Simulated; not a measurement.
Two members of one family (Series SiX4), computed with an electronic-structure code in the gas phase. Binding counts from free atoms in the multiplicity of their measured ground term, without zero-point energy. The structures are stationary points that may keep the symmetry of their start.

First: SiCl4 (singlet, charge 0, PBE-D4/def2-SVP geometry).

Cartesian coordinates in Å:
```
Si 0.001 0.001 0.000
Cl 0.558 -1.213 1.558
Cl 1.216 1.653 -0.050
Cl -1.947 0.591 0.257
Cl 0.173 -1.031 -1.765
```

| level | HOMO (eV) | LUMO (eV) | gap (eV) | binding per atom (eV) |
| --- | --- | --- | --- | --- |
| LDA (SPW92)/def2-TZVP | -8.27 | -2.29 | 5.98 | 3.85 |
| PBE-D4/def2-SVP | -7.94 | -1.69 | 6.26 | 3.38 |
| r2SCAN-D4/def2-TZVP | -8.52 | -1.67 | 6.84 | 3.39 |
| PBE0-D4/def2-SVP | -9.47 | -0.74 | 8.74 | 3.30 |
| ωB97X-V/def2-TZVP | -12.00 | 1.28 | 13.27 | 3.37 |

Second: SiF4 (singlet, charge 0, PBE-D4/def2-SVP geometry).

```csv
atom,x (Å),y (Å),z (Å)
Si1,-0.0001,-0.0001,-0.0002
F2,0.6211,0.9795,-1.1067
F3,1.1413,-0.4155,1.0461
F4,-0.5765,-1.3150,-0.7128
F5,-1.1858,0.7511,0.7736
```

Question: Estimate the same table for the second.

Answer: 
```
                level  HOMO (eV)  LUMO (eV)  gap (eV)  binding per atom (eV)
LDA (SPW92)/def2-TZVP     -10.85      -1.47      9.38                   5.64
      PBE-D4/def2-SVP     -10.18      -0.82      9.37                   4.88
  r2SCAN-D4/def2-TZVP     -11.13      -0.51     10.62                   4.91
     PBE0-D4/def2-SVP     -12.53       0.20     12.72                   4.66
    ωB97X-V/def2-TZVP     -15.31       2.21     17.52                   4.89
```

Run times: 18 timed runs behind this (inputs of 5 atoms) needed 0.5 to 40 s of wall time each (median 2.9 s), on 2 to 4 threads of Arm Neoverse V1. For example: PBE-D4/def2-SVP single point (2 runs), 0.99 to 1.2 s each; r2SCAN-D4/def2-TZVP single point (6 runs), 2 to 40 s each. The times give a sense of scale, and aren't a controlled comparison. The hosts were shared, so the times are rough. The program was a development build.
